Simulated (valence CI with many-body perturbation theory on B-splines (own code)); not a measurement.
**Pa LXXI: fill in the table**

Computed by relativistic CI+MBPT: three valence electrons over a frozen Dirac-Fock core [Ar], a basis of 7 s, 7 p, 8 d, 6 f, 4 g, 1 h functions for each j, with the one-electron correlation potential Σ1 (screened to all orders), the two-electron term Σ2, the three-electron term Σ3, Breit, model QED; selected single and double excitations, second order for the rest, scaled by the run's own slope (own B-spline code, finite nucleus).

The last digits are not significant, and no measured levels were compared; by estimate large intervals hold to a few tenths of a per cent, small ones and those within an open d or f shell to about a per cent. Excitations out of the core, of the other parity, are not computed and may begin above about 307 eV (a cautious bound); beyond it only levels of the ground parity were kept, without lifetimes. Only levels of the ground parity were solved; by the run's estimate the other parity begins above the list, which can be wrong where configurations are misplaced.

| Level | E (Ry) |
| --- | --- |
| (3d3/2^3) J=3/2 | 0.000 |
| (3d3/2^2 3d5/2) J=5/2 [a] | 13.563 |
| (3d3/2^2 3d5/2) J=3/2 | ? |
| (3d3/2^2 3d5/2) J=9/2 | 14.397 |
| (3d3/2^2 3d5/2) J=7/2 | 14.513 |
| (3d3/2^2 3d5/2) J=1/2 | 14.651 |
| (3d3/2^2 3d5/2) J=5/2 [b] | ? |
| (3d3/2 3d5/2^2) J=7/2 [a] | 27.900 |
| (3d3/2 3d5/2^2) J=9/2 | 28.342 |
| (3d3/2 3d5/2^2) J=3/2 [a] | 28.912 |
| (3d3/2 3d5/2^2) J=11/2 | ? |
| (3d3/2 3d5/2^2) J=1/2 | ? |
| (3d3/2 3d5/2^2) J=5/2 [a] | 29.243 |
| (3d3/2 3d5/2^2) J=7/2 [b] | ? |
| (3d3/2 3d5/2^2) J=5/2 [b] | 30.237 |
| (3d3/2 3d5/2^2) J=3/2 [b] | 32.262 |
| (3d5/2^3) J=9/2 | ? |
| (3d5/2^3) J=3/2 | 44.108 |
| (3d5/2^3) J=5/2 | 45.053 |

Levels are named by their leading jj configuration (3d3/2^4 stands for four electrons in 3d with j = 3/2), which in mixed levels can hold well under half, so a name can repeat and another be missing. Letters in brackets count levels of one name in rising energy.

(1) The levels stand in rising order. What does the calculation give for the missing energies?

Results:

(1) (3d3/2^2 3d5/2) J=3/2 14.134; (3d3/2^2 3d5/2) J=5/2 [b] 17.051; (3d3/2 3d5/2^2) J=11/2 29.176; (3d3/2 3d5/2^2) J=1/2 29.191; (3d3/2 3d5/2^2) J=7/2 [b] 30.122; (3d5/2^3) J=9/2 42.744.

Cost: the run behind this took 12 s on one thread of Intel Xeon at 2.3 GHz. The host was shared with other jobs.
